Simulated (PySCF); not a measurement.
Intended: trimethylarsine (C₃H₉As), singlet, at a GFN2-xTB geometry, BHANDHLYP/6-31G (PySCF).

The PySCF input:
```python
from pyscf import gto, scf, dft

mol = gto.Mole()
mol.atom = '''
    C    -0.32082611    1.72147692   -0.31503831
    As   -0.07705156   -0.07481277    0.46790379
    C     1.69706746   -0.42369864   -0.32573426
    C    -1.12401599   -1.05288152   -0.89089274
    H    -0.10458532    1.71054839   -1.38227396
    H     0.34247756    2.43723875    0.16867018
    H    -1.34549939    2.06077126   -0.16948872
    H     1.69406126   -0.20155081   -1.39180777
    H     1.97383691   -1.46793768   -0.18708304
    H     2.45442035    0.19208166    0.15747572
    H    -0.82050748   -0.76237208   -1.89556099
    H    -0.97873053   -2.12644528   -0.77858221
    H    -2.18612404   -0.84289342   -0.77218236
'''
mol.basis = '6-31g'
mol.verbose = 4
mol.build()

mf = dft.RKS(mol)
mf.xc = '0.5*HF + 0.5*B88 + LYP'
mf.kernel()
```

What the program printed (banner, timings and long lists left out):

```
[INPUT]  8 H      1.694061260000  -0.201550810000  -1.391807770000 AA    3.201311819636  -0.380875831084  -2.630135503342 Bohr   0.0
[INPUT]  9 H      1.973836910000  -1.467937680000  -0.187083040000 AA    3.730011174458  -2.774000183129  -0.353535708151 Bohr   0.0
[INPUT] 10 H      2.454420350000   0.192081660000   0.157475720000 AA    4.638182256059   0.362981730952   0.297585982069 Bohr   0.0
[INPUT] 11 H     -0.820507480000  -0.762372080000  -1.895560990000 AA   -1.550534420357  -1.440674436215  -3.582091123509 Bohr   0.0
[INPUT] 12 H     -0.978730530000  -2.126445280000  -0.778582210000 AA   -1.849532651450  -4.018399198074  -1.471307142359 Bohr   0.0
[INPUT] 13 H     -2.186124040000  -0.842893420000  -0.772182360000 AA   -4.131175709928  -1.592837715998  -1.459213178620 Bohr   0.0

nuclear repulsion = 289.869719355094
number of shells = 44
number of NR pGTOs = 192
number of NR cGTOs = 72
basis = 6-31g
ecp = {}

******** <class 'pyscf.dft.rks.RKS'> ********
method = RKS
initial guess = minao
damping factor = 0
level_shift factor = 0
DIIS = <class 'pyscf.scf.diis.CDIIS'>
diis_start_cycle = 1
diis_space = 8
diis_damp = 0
SCF conv_tol = 1e-09
SCF conv_tol_grad = None
SCF max_cycles = 50
direct_scf = True
direct_scf_tol = 1e-13
XC library pyscf.dft.libxc version 7.1.2
    S. Lehtola, C. Steigemann, M. J. T. Oliveira, and M. A. L. Marques,  SoftwareX 7, 1–5 (2018)
XC functionals = 0.5*HF + 0.5*B88 + LYP
Traceback (most recent call last):
  File "input.py", line 25, in <module>
  File "<string>", line 2, in kernel
  File "site-packages/pyscf/scf/hf.py", line 2089, in scf
  File "site-packages/pyscf/dft/rks.py", line 556, in dump_flags
  File "site-packages/pyscf/dft/rks.py", line 367, in dump_flags
  File "site-packages/pyscf/dft/libxc.py", line 301, in xc_reference
  File "site-packages/pyscf/dft/libxc.py", line 1435, in _get_xc
  File "site-packages/pyscf/dft/libxc.py", line 1426, in _get_system_xc
  File "site-packages/pyscf/dft/libxc.py", line 1279, in __init__
  File "site-packages/pyscf/dft/libxc.py", line 686, in parse_xc
  File "site-packages/pyscf/dft/libxc.py", line 637, in parse_token
KeyError: "LibXCFunctional: name 'LYP' not found."
```

Q: Find the mistake and give the fix.

A: The text has no comma between exchange and correlation. The program stops before any SCF cycle: `KeyError: "LibXCFunctional: name 'LYP' not found."`. Mend: '0.5*HF + 0.5*B88, LYP'.
```diff
 mf = dft.RKS(mol)
-mf.xc = '0.5*HF + 0.5*B88 + LYP'
+mf.xc = 'bhandhlyp'
 mf.kernel()
```
The mended run converges to -2355.12482 Eh.
